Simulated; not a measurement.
Results of a calculation; reference values are marked as such.
All-electron atom: Po in [Hg] 6p4. Level of theory: scalar-relativistic Kohn-Sham, BLYP, spin-polarised, spherical densities, finite nucleus; open shells are filled with parallel spins first (spin-orbit coupling, left out, can overturn this in heavy ions); Fermi nuclear charge, rms radius 5.5628 fm (a radial shooting solver on a logarithmic mesh with Libxc functionals).

Radial electron density D(r) = 4 pi r^2 rho(r):

r (bohr)  D(r) (e/bohr)   spin D(r)
0.003253          61.24  -0.0000514
0.003787          71.10  -0.0000141
0.004409          81.35   0.0000581
0.005132          91.50    0.000186
0.006023          101.4    0.000413
0.007011          109.4    0.000763
0.008162          115.1     0.00130
0.009502          118.0     0.00211
0.01115           117.7     0.00336
0.01298           114.6     0.00501
0.01511           110.0     0.00719
0.01759           105.9     0.00991
0.02048           104.6      0.0130
0.02404           108.8      0.0163
0.02798           118.9      0.0188
0.03257           133.6      0.0196
0.03792           148.8      0.0179
0.0445            159.2      0.0128
0.05181           159.2     0.00557
0.06031           149.3    -0.00118
0.07021           135.3    -0.00339
0.0824            126.1     0.00300
0.09592           129.5      0.0167
0.1117            141.9      0.0306
0.13              151.1      0.0340
0.1526            144.0      0.0206
0.1776            121.0     0.00245
0.2068            96.54    0.000600
0.2407            86.71      0.0259
0.2825            94.12      0.0604
0.3288            102.8      0.0622
0.3828            97.51      0.0260
0.4457            77.28    -0.00325
0.5188            53.67      0.0289
0.6088            37.05       0.120
0.7088            30.49       0.176
0.8251            27.52       0.131
0.9606            23.51      0.0186
1.127             17.59     -0.0329
1.312             12.13      0.0907
1.528             8.154       0.370
1.779             5.696       0.686
2.087             4.114       0.907
2.43              3.026       0.930
2.829             2.111       0.786
3.293             1.347       0.557
3.864            0.7444       0.323
4.499            0.3714       0.161
5.237            0.1600      0.0663
6.097           0.05809      0.0222
7.155           0.01614     0.00542
8.329          0.003800     0.00106
9.697         0.0006940    0.000146

D(r) has 4 maxima, at r = 0.0101, 0.0482, 0.133, 0.340 bohr, and minima at 0.0198, 0.0851, 0.241 bohr, inside which lie 1.86, 10.92, 30.03 electrons.

The calculation behind this took 0.25 s of wall time on one thread (processor not recorded).
